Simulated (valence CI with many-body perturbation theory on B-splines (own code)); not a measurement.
Energy levels of Sg⁹³⁺

Computed by configuration interaction combined with many-body perturbation theory (CI+MBPT): three valence electrons over a frozen Dirac-Fock core [Ne], radial functions for each j: 11 s, 11 p, 9 d, 7 f, 5 g, 2 h, 1 i, with the one-electron correlation potential Σ1 (screened to all orders), the two-electron term Σ2, the three-electron term Σ3, Breit, model QED; selected single and double excitations, second order for the rest (own B-spline code, finite nucleus).

The last digits are not significant, and no measured levels were compared; by estimate large intervals hold to a few tenths of a per cent, small ones and those within an open d or f shell to about a per cent.

Levels 1 to 45 of 70, with energies above the lowest level, (3s^2 3p1/2) J=1/2. "Leading %" is the weight of the configuration and term that name the level; weights of strongly mixed levels are sums over their largest components and can fall short. In the jj column 3d3/2^4 stands for four electrons in 3d with j = 3/2.

| No. | Configuration | Term | J | E (× 10³ cm⁻¹) | Leading % | Leading jj | Second component |
| --- | --- | --- | --- | --- | --- | --- | --- |
| 1 | 3s²3p | ²P° | 1/2 | 0.00 | 100 | 3s^2 3p1/2 (100 %) |  |
| 2 | 3s3p² | ⁴P | 1/2 | 2488.5 | 46 | 3s 3p1/2^2 (100 %) | 33 % 3s3p² ²S |
| 3 | 3s²3p | ²P° | 3/2 | 17916 | 99 | 3s^2 3p3/2 (99 %) |  |
| 4 | 3s3p² | ⁴P | 3/2 | 19972 | 84 | 3s 3p1/2 3p3/2 (98 %) | 12 % 3s3p² ²D |
| 5 | 3s3p² | ²D | 5/2 | 20216 | 65 | 3s 3p1/2 3p3/2 (100 %) | 34 % 3s3p² ⁴P |
| 6 | 3s²3d | ²D | 3/2 | 20390 | 35 | 3s 3p1/2 3p3/2 (64 %) | 32 % 3s3p² ²D |
| 7 | 3s3p² | ²P | 1/2 | 20605 | 67 | 3s 3p1/2 3p3/2 (100 %) | 32 % 3s3p² ⁴P |
| 8 | 3s²3d | ²D | 3/2 | 21012 | 62 | 3s^2 3d3/2 (62 %) | 23 % 3s3p² ²D |
| 9 | 3s3p3d | ⁴F° | 3/2 | 22630 | 67 | 3s 3p1/2 3d3/2 (93 %) | 18 % 3s3p3d ²D° |
| 10 | 3s3p3d | ²F° | 5/2 | 22893 | 38 | 3s 3p1/2 3d3/2 (100 %) | 36 % 3s3p3d ⁴F° |
| 11 | 3p³ | ²P° | 3/2 | 22930 | 31 | 3p1/2^2 3p3/2 (62 %) | 17 % 3p³ ²D° |
| 12 | 3s3p3d | ⁴D° | 1/2 | 23279 | 52 | 3s 3p1/2 3d3/2 (100 %) | 42 % 3s3p3d ²P° |
| 13 | 3s3p3d | ⁴D° | 3/2 | 23478 | 20 | 3s 3p1/2 3d3/2 (69 %) | 20 % 3s3p3d ²P° |
| 14 | 3s²3d | ²D | 5/2 | 24238 | 99 | 3s^2 3d5/2 (99 %) |  |
| 15 | 3p²3d | ²D | 3/2 | 25615 | 44 | 3p1/2^2 3d3/2 (99 %) | 32 % 3p²3d ⁴F |
| 16 | 3s3p3d | ⁴P° | 5/2 | 26342 | 38 | 3s 3p1/2 3d5/2 (100 %) | 32 % 3s3p3d ⁴D° |
| 17 | 3s3p3d | ²F° | 7/2 | 26549 | 42 | 3s 3p1/2 3d5/2 (100 %) | 36 % 3s3p3d ⁴F° |
| 18 | 3s3p3d | ²F° | 5/2 | 26684 | 49 | 3s 3p1/2 3d5/2 (100 %) | 25 % 3s3p3d ²D° |
| 19 | 3s3p3d | ²P° | 3/2 | 26717 | 40 | 3s 3p1/2 3d5/2 (99 %) | 30 % 3s3p3d ²D° |
| 20 | 3p²3d | ²D | 5/2 | 29286 | 37 | 3p1/2^2 3d5/2 (99 %) | 18 % 3p²3d ⁴D |
| 21 | 3s3p² | ⁴P | 5/2 | 38030 | 65 | 3s 3p3/2^2 (100 %) | 35 % 3s3p² ²D |
| 22 | 3s3p² | ²S | 1/2 | 38519 | 67 | 3s 3p3/2^2 (100 %) | 21 % 3s3p² ⁴P |
| 23 | 3s3p² | ²P | 3/2 | 38610 | 57 | 3s 3p3/2^2 (100 %) | 32 % 3s3p² ²D |
| 24 | 3p³ | ²D° | 5/2 | 40564 | 41 | 3s 3p3/2 3d3/2 (59 %) | 23 % 3s3p3d ⁴D° |
| 25 | 3p³ | ⁴S° | 3/2 | 40712 | 32 | 3p1/2 3p3/2^2 (58 %) | 26 % 3p³ ²D° |
| 26 | 3s3p3d | ⁴P° | 1/2 | 40832 | 78 | 3s 3p3/2 3d3/2 (94 %) | 11 % 3s3p3d ⁴D° |
| 27 | 3s3p3d | ⁴D° | 3/2 | 40866 | 31 | 3s 3p3/2 3d3/2 (68 %) | 18 % 3p³ ⁴S° |
| 28 | 3s3p3d | ²F° | 7/2 | 40920 | 48 | 3s 3p3/2 3d3/2 (99 %) | 42 % 3s3p3d ⁴F° |
| 29 | 3p³ | ²P° | 1/2 | 40956 | 63 | 3p1/2 3p3/2^2 (63 %) | 20 % 3s3p3d ²P° |
| 30 | 3p³ | ²D° | 5/2 | 40997 | 35 | 3s 3p3/2 3d3/2 (64 %) | 24 % 3s3p3d ⁴F° |
| 31 | 3s3p3d | ²D° | 3/2 | 41340 | 53 | 3s 3p3/2 3d3/2 (90 %) | 16 % 3s3p3d ⁴P° |
| 32 | 3s3p3d | ²F° | 5/2 | 41476 | 47 | 3s 3p3/2 3d3/2 (77 %) | 22 % 3p³ ²D° |
| 33 | 3s3p3d | ²P° | 1/2 | 41598 | 48 | 3s 3p3/2 3d3/2 (70 %) | 29 % 3p³ ²P° |
| 34 | 3p²3d | ²F | 5/2 | 43129 | 43 | 3p1/2 3p3/2 3d3/2 (85 %) | 32 % 3p²3d ⁴F |
| 35 | 3p²3d | ⁴F | 3/2 | 43257 | 40 | 3p1/2 3p3/2 3d3/2 (96 %) | 24 % 3p²3d ⁴D |
| 36 | 3p²3d | ⁴D | 1/2 | 43305 | 80 | 3p1/2 3p3/2 3d3/2 (99 %) | 16 % 3p²3d ²P |
| 37 | 3p²3d | ²G | 7/2 | 43367 | 58 | 3p1/2 3p3/2 3d3/2 (99 %) | 25 % 3p²3d ²F |
| 38 | 3s3d² | ⁴F | 3/2 | 43586 | 39 | 3s 3d3/2^2 (58 %) | 16 % 3s3d² ²D |
| 39 | 3p²3d | ⁴F | 5/2 | 43639 | 25 | 3p1/2 3p3/2 3d3/2 (72 %) | 24 % 3p²3d ²D |
| 40 | 3p²3d | ²P | 1/2 | 43694 | 25 | 3p1/2 3p3/2 3d3/2 (70 %) | 24 % 3p²3d ⁴P |
| 41 | 3s3d² | ⁴F | 3/2 | 43906 | 30 | 3p1/2 3p3/2 3d3/2 (62 %) | 27 % 3p²3d ²D |
| 42 | 3s3p3d | ⁴F° | 9/2 | 43999 | 100 | 3s 3p3/2 3d5/2 (100 %) |  |
| 43 | 3s3d² | ⁴F | 5/2 | 44083 | 23 | 3s 3d3/2^2 (57 %) | 17 % 3p²3d ²F |
| 44 | 3s3p3d | ²D° | 5/2 | 44280 | 44 | 3s 3p3/2 3d5/2 (100 %) | 39 % 3s3p3d ⁴P° |
| 45 | 3s3d² | ⁴P | 1/2 | 44305 | 36 | 3s 3d3/2^2 (70 %) | 26 % 3s3d² ²S |

The ionisation energy to 3s² ¹S0 of the next ion comes out as 16828 eV (NIST: 16800 ± 400 eV (theoretical)). All 70 levels together are meant to be complete up to 49045 × 10³ cm⁻¹.

The run behind this took 99 s (wall time) on one thread of Arm Neoverse V1. The host was shared, so the time is rough.
